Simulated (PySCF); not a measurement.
Excitations are Tamm–Dancoff values on a coarser integration grid. The basis has no diffuse functions, so Rydberg states are missing or too high.

Cartesian coordinates (Å):
```xyz
13

C      2.2384     0.3779     0.0780
C      0.9475     0.5184    -0.2047
C     -0.1227    -0.3872     0.2389
C     -1.4888     0.1738     0.5703
C     -1.3069    -0.6470    -0.6670
H      2.6007    -0.4482     0.6792
H      2.9760     1.0830    -0.2813
H      0.6271     1.3626    -0.8116
H      0.2073    -1.2241     0.8427
H     -2.0198    -0.2610     1.4060
H     -1.6263     1.2413     0.4593
H     -1.7122    -1.6495    -0.6869
H     -1.3204    -0.1400    -1.6227
```
Charge 0, multiplicity 1.

### Question
What is the computed S1 excitation (TDA), total energy, S1 oscillator strength, S1–T1 gap (TDA), brightest of the four lowest singlets (TDA), LUMO, T1 excitation (TDA) and HOMO–LUMO gap (M06-2X/def2-TZVP // B3LYP-D3(BJ)/def2-TZVP run with PySCF 2.14.0)?

### Answer

```json
{
 "S1 excitation (TDA)": "7.31 eV",
 "total_energy": "-195.2687 Ha",
 "S1 oscillator strength": "0.720",
 "S1–T1 gap (TDA)": "2.66 eV",
 "brightest of the four lowest singlets (TDA)": "7.31 eV",
 "LUMO": "1.31 eV",
 "T1 excitation (TDA)": "4.65 eV",
 "HOMO–LUMO gap": "9.31 eV"
}
```
